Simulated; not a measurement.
Harmonic frequencies (cm⁻¹) at PBE0-D4/def2-TZVP from the program: 75, 128, 194, 213, 217, 227, 281, 287, 380, 489, 567, 621, 628, 717, 737, 804, 901, 930, 950, 964, 971, 1012, 1119, 1159, 1340, 1456, 1469, 1581, 2231, 2289, 2335, 3031, 3098, 3130, 3471, 3544.

Each molecule was computed in one conformer, which needn't be the lowest.

(1) Which molecule is it?
A. `C[B-](Cl)(Cl)[NH2+][SiH3]`
B. `C[B-]([NH3+])(Cl)Cl`
C. `[NH3+][B-](O)(O)O`
D. `C[B-](C)([NH3+])F`

Answers

(1) A.

Wall-clock times of runs on species here: PBE0-D4/def2-TZVP vibrational analysis (4 runs), 1.8 to 8 min each. They ran on 4 to 8 threads of various AMD EPYC and Arm Neoverse processors. Shared hosts; development build.
